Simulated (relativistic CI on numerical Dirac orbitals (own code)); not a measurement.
**Sg²⁸⁺: computed level list**

Computed by Dirac-Coulomb-Breit CI, orbitals from a KLI potential per configuration, model QED (radiative potential, 1s self-energy scaled to tabulated hydrogen-like ionisation energies), unscaled Slater integrals (own radial code, finite nucleus).

Configurations in the expansion (outside the closed core [Kr] 4d10 4f14): 5s²5p⁶5d¹⁰, 5s²5p⁶5d⁹5f, 5s²5p⁶5d⁹6s, 5s²5p⁶5d⁹5g, 5s²5p⁵5d¹⁰5f, 5s²5p⁶5d⁹6p, 5s²5p⁵5d¹⁰5g, 5s5p⁶5d¹⁰5f, 5s²5p⁶5d⁹6d, 5s²5p⁵5d¹⁰6s. Double excitations out of closed p, d and f shells are left out; levels of such configurations are missing from the list, as are those of other unlisted configurations, and high levels can miss mixing partners.

```csv
No.,Configuration,Term,J,E (cm⁻¹),%,Landé g
1,5s²5p⁶5d¹⁰,¹S,0,0,100,
2,5s²5p⁶5d⁹5f,³P°,0,1363588,100,
3,5s²5p⁶5d⁹5f,³P°,1,1381506,77,1.272
4,5s²5p⁶5d⁹5f,³H°,5,1405945,57,1.024
5,5s²5p⁶5d⁹5f,³D°,2,1408813,53,1.142
6,5s²5p⁶5d⁹5f,³F°,3,1425450,58,1.083
7,5s²5p⁶5d⁹5f,³G°,4,1429480,49,1.027
8,5s²5p⁶5d⁹5f,³H°,6,1440747,100,1.164
9,5s²5p⁶5d⁹5f,¹D°,2,1448889,52,1.071
10,5s²5p⁶5d⁹5f,³F°,4,1470688,65,1.152
11,5s²5p⁶5d⁹5f,³G°,5,1481794,81,1.159
12,5s²5p⁶5d⁹5f,³D°,3,1489160,44,1.111
13,5s²5p⁶5d⁹6s,³D,3,1507015,100,1.331
14,5s²5p⁶5d⁹6s,¹D,2,1517637,56,1.070
15,5s²5p⁶5d⁹5f,³D°,1,1524780,74,0.737
16,5s²5p⁶5d⁹5f,³H°,4,1605286,80,0.838
17,5s²5p⁶5d⁹5f,¹D°,2,1616658,45,0.930
18,5s²5p⁶5d⁹5f,³D°,2,1645975,47,1.180
19,5s²5p⁶5d⁹5f,³G°,3,1648440,71,0.824
20,5s²5p⁶5d⁹5f,¹H°,5,1663104,43,1.042
21,5s²5p⁶5d⁹5f,³F°,3,1680804,35,1.138
22,5s²5p⁶5d⁹5f,³G°,4,1684455,47,1.071
23,5s²5p⁶5d⁹6s,³D,1,1713428,100,0.495
24,5s²5p⁶5d⁹6s,³D,2,1720439,56,1.090
25,5s²5p⁶5d⁹6p,³P°,2,1859252,52,1.301
26,5s²5p⁶5d⁹6p,³F°,3,1866741,46,1.105
27,5s²5p⁶5d⁹5f,¹P°,1,1886126,92,0.979
28,5s²5p⁶5d⁹6p,³F°,2,2068164,77,0.758
29,5s²5p⁶5d⁹6p,³D°,1,2090061,47,0.855
30,5s²5p⁶5d⁹6p,³F°,4,2341921,100,1.248
```

Energies count from the lowest computed level; ° marks odd parity.

The mean weight of the leading LS term, summed over parents, in these 30 levels is 67 %, and that of the leading jj configuration (from the same eigenvectors) 95 %, so jj coupling describes them better and the LS labels are nominal.

At this charge energies of transitions that change n are usually good to better than 1 %, and those within a shell (Δn = 0) to a few per cent.

LS names give the leading component of a level, which can be under half, so a name can repeat, a term be missing and a line seem to break the LS rules.

The calculation behind this took 1.4 s of wall time on one thread of Arm Neoverse N1. The host was shared, so the time is rough.
